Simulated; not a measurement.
A set of 12 reactions (substitution), with CCSD(T)/CBS values in kJ/mol:

```csv
reaction,ΔE
`C=CC(C)CC` + `C=C(N)S` → `C=CNC(=C)S` + `CCCC`,14.1
`OC(O)[SeH]` + H–F → `OC(F)[SeH]` + H₂O,-9.7
`BNCC=C` + H₂Te → `BNC[TeH]` + `C=C`,6.2
`BC(F)([SiH3])[SiH3]` + NH₃ → `NC(F)([SiH3])[SiH3]` + BH₃,86.6
`CC(C)[CH2][AlH2]` + `OBS` → `CC(C)OBS` + `[CH3][AlH2]`,11.1
`CSCN` + `[NH2][AlH2]` → `NC[NH][AlH2]` + CH₃SH,29.8
`NCSCO` + `[NH2][AlH2]` → `OC[NH][AlH2]` + `NCS`,26.6
`O[SiH](O)C#C[SiH3]` + NH₃ → `NC#C[SiH3]` + `O[SiH2]O`,98.8
`CC=C(O)O` + HCl → `C/C=C(\O)Cl` + H₂O,2.1
`CC1[SiH2]C1=S` + `[OH][Ga]([SH])[SH]` → `C[O][Ga]([SH])[SH]` + `S=C1C[SiH2]1`,64.2
`B/C=C/CO` + `NC=C=O` → `O=C=CNCO` + `BC=C`,29.5
`OC=C(Cl)Cl` + HBr → `ClC(Cl)=CBr` + H₂O,-5.9
```

Calculated with an electronic-structure code (gas phase, PBE0-D4/def2-TZVP geometries, no zero-point term in ΔE). CCSD(T)/CBS adds triple-zeta CCSD(T) − MP2 to the extrapolated MP2 energy (def2 sets, frozen cores). This one scheme is used for every species. Double bonds are as drawn, so ΔE can hold a change between cis and trans. Functionals use def2-TZVPP. B3LYP here is the variant with VWN-RPA as its local correlation; programs differ in this. Elements past krypton have def2 core potentials. For Br, Ga, Se, Te outer-core shells are correlated without core-valence functions, which leaves a few kJ/mol of doubt a bond. Scalar relativity is left out up to krypton. Each species was taken in one conformer, which may not be the lowest.

(1) Give the mean, mean absolute and largest difference (level minus CCSD(T)/CBS, kJ/mol) for: PBE-D4, r2SCAN-D4, PBE0-D4, B3LYP-D4, ωB97X-V, r2SCAN, PBE0, B3LYP, SCS-MP2/def2-TZVPP, CCSD/def2-TZVPP, CCSD(T)/def2-TZVPP, HF/def2-QZVPP, MP2/CBS(def2), CCSD/CBS(def2). (An estimate is asked.)

The largest T1 diagnostic in the set is 0.017, for `S=C1C[SiH2]1` (customary mark 0.02).

CCSD(T)/CBS is a level of theory with its own doubt, and the functionals carry their triple-zeta basis error, so these figures describe this set and don't rank the functionals.

Answers

(1) The calculation gave: 
```tsv
level	mean	mean absolute	largest
PBE-D4	-1.3	6.2	-22.5
r2SCAN-D4	0.1	6.6	-15.4
PBE0-D4	-0.3	5.7	-20.9
B3LYP-D4	-2.9	6.3	-15.6
ωB97X-V	-1.9	7.7	-16.7
r2SCAN	-0.2	6.9	-16.6
PBE0	-0.9	7.1	-24.2
B3LYP	-4.0	9.3	-21.2
SCS-MP2/def2-TZVPP	-1.6	2.4	-6.8
CCSD/def2-TZVPP	-0.9	4.8	10.1
CCSD(T)/def2-TZVPP	-0.6	3.2	7.0
HF/def2-QZVPP	-3.9	13.7	22.9
MP2/CBS(def2)	1.1	4.8	-11.4
CCSD/CBS(def2)	-0.3	1.8	3.0
```

Wall-clock times of runs on species here (2 to 18 atoms): PBE-D4/def2-TZVPP single point (44 runs), 0.2 to 19 s each on 2 to 4 threads, plus one NVIDIA H100 GPU for 3 of the runs; r2SCAN-D4/def2-TZVPP single point (44 runs), 0.45 to 19 s each on 2 to 4 threads, plus one NVIDIA H100 GPU for 3 of the runs; PBE0-D4/def2-TZVP relaxation (44 runs), 0.65 s to 2.6 min each on 2 to 4 threads, plus one NVIDIA H100 GPU for 4 of the runs; PBE0-D4/def2-TZVP vibrational analysis (35 runs), 0.8 s to 8.3 min each on 2 to 4 threads, plus one NVIDIA H100 GPU for one of the runs. They ran on various AMD EPYC, Arm Neoverse and Intel Xeon processors (where recorded). Some hosts and some GPUs were shared with other jobs. The program was a development build.
